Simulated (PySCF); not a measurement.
Someone meant to run PySCF with BHANDHLYP/6-31G* on C2H6Ge (SMILES C=[CH][GeH3]), singlet, at a GFN2-xTB geometry.

Here is a job for PySCF.
```python
from pyscf import gto, scf, dft

mol = gto.Mole()
mol.atom = '''
    Ge    0.66414980   -0.23444849   -0.11534476
    C    -1.02603397    0.72240959   -0.13660217
    C    -2.06289268    0.41992095    0.62768879
    H     0.97554695   -0.80420693   -1.46232096
    H     0.63188073   -1.35020173    0.87528771
    H     1.79425346    0.67966910    0.23564313
    H    -1.10481185    1.55478471   -0.82604285
    H    -2.99185172    0.96973770    0.59511150
    H    -2.02425136   -0.40141430    1.32683419
'''
mol.basis = '6-31g*'
mol.verbose = 4
mol.build()

mf = dft.RKS(mol)
mf.xc = '0.5*HF + 0.5*B88 + LYP'
mf.kernel()
```

Output, abridged:

```
[INPUT]  4 H      0.975546950000  -0.804206930000  -1.462320960000 AA    1.843516557155  -1.519730845177  -2.763386120611 Bohr   0.0
[INPUT]  5 H      0.631880730000  -1.350201730000   0.875287710000 AA    1.194081523090  -2.551511482614   1.654054052098 Bohr   0.0
[INPUT]  6 H      1.794253460000   0.679669100000   0.235643130000 AA    3.390647637453   1.284388454330   0.445300978835 Bohr   0.0
[INPUT]  7 H     -1.104811850000   1.554784710000  -0.826042850000 AA   -2.087791815674   2.938117284561  -1.560994753655 Bohr   0.0
[INPUT]  8 H     -2.991851720000   0.969737700000   0.595111500000 AA   -5.653780356109   1.832538665666   1.124597748579 Bohr   0.0
[INPUT]  9 H     -2.024251360000  -0.401414300000   1.326834190000 AA   -3.825280677678  -0.758563089484   2.507353231809 Bohr   0.0

nuclear repulsion = 173.981446544359
number of shells = 36
number of NR pGTOs = 173
number of NR cGTOs = 72
basis = 6-31g*
ecp = {}

******** <class 'pyscf.dft.rks.RKS'> ********
method = RKS
initial guess = minao
damping factor = 0
level_shift factor = 0
DIIS = <class 'pyscf.scf.diis.CDIIS'>
diis_start_cycle = 1
diis_space = 8
diis_damp = 0
SCF conv_tol = 1e-09
SCF conv_tol_grad = None
SCF max_cycles = 50
direct_scf = True
direct_scf_tol = 1e-13
XC library pyscf.dft.libxc version 7.1.2
    S. Lehtola, C. Steigemann, M. J. T. Oliveira, and M. A. L. Marques,  SoftwareX 7, 1–5 (2018)
XC functionals = 0.5*HF + 0.5*B88 + LYP
Traceback (most recent call last):
  File "input.py", line 21, in <module>
  File "<string>", line 2, in kernel
  File "site-packages/pyscf/scf/hf.py", line 2089, in scf
  File "site-packages/pyscf/dft/rks.py", line 556, in dump_flags
  File "site-packages/pyscf/dft/rks.py", line 367, in dump_flags
  File "site-packages/pyscf/dft/libxc.py", line 301, in xc_reference
  File "site-packages/pyscf/dft/libxc.py", line 1435, in _get_xc
  File "site-packages/pyscf/dft/libxc.py", line 1426, in _get_system_xc
  File "site-packages/pyscf/dft/libxc.py", line 1279, in __init__
  File "site-packages/pyscf/dft/libxc.py", line 686, in parse_xc
  File "site-packages/pyscf/dft/libxc.py", line 637, in parse_token
KeyError: "LibXCFunctional: name 'LYP' not found."
```

Problem. What went wrong, and how is it mended?

Solution. The text has no comma between exchange and correlation. The program stops before any SCF cycle: `KeyError: "LibXCFunctional: name 'LYP' not found."`. Mend: '0.5*HF + 0.5*B88, LYP'.
```diff
 mf = dft.RKS(mol)
-mf.xc = '0.5*HF + 0.5*B88 + LYP'
+mf.xc = 'bhandhlyp'
 mf.kernel()
```
The mended run converges to -2156.41343 Eh.
